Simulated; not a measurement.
All-electron atom: the neptunium ion Np75+ in [Ar] (the NIST ground configuration). Method: Dirac Kohn-Sham, relativistic LDA (MacDonald-Vosko exchange, VWN5 correlation), spin-unpolarised, spherical densities, finite nucleus; Fermi nuclear charge, rms radius 5.7436 fm; computed with a radial shooting solver on a logarithmic mesh with Libxc functionals. Some entries of the table are withheld. Estimate them.

| orbital | occ. | eigenvalue (eV) | <r^2> (bohr^2) |
|---|---|---|---|
| 1s1/2 | 2 | -124381.0 | 0.0002567 |
| 2s1/2 | 2 | -28519.80 | (1) |
| 2p1/2 | 2 | (2) | 0.002546 |
| 2p3/2 | 4 | (3) | 0.003659 |
| 3s1/2 | 2 | (4) | (5) |
| 3p1/2 | 2 | (6) | 0.01913 |
| 3p3/2 | 4 | (7) | 0.02380 |

Answer. 
(1) 2s1/2 <r^2> (bohr^2): 0.003711
(2) 2p1/2 eigenvalue (eV): -27830.47
(3) 2p3/2 eigenvalue (eV): -23796.61
(4) 3s1/2 eigenvalue (eV): -11224.45
(5) 3s1/2 <r^2> (bohr^2): 0.02167
(6) 3p1/2 eigenvalue (eV): -10963.95
(7) 3p3/2 eigenvalue (eV): -9885.971

Time and hardware: the calculation behind this took 0.05 s on one thread (processor not recorded).
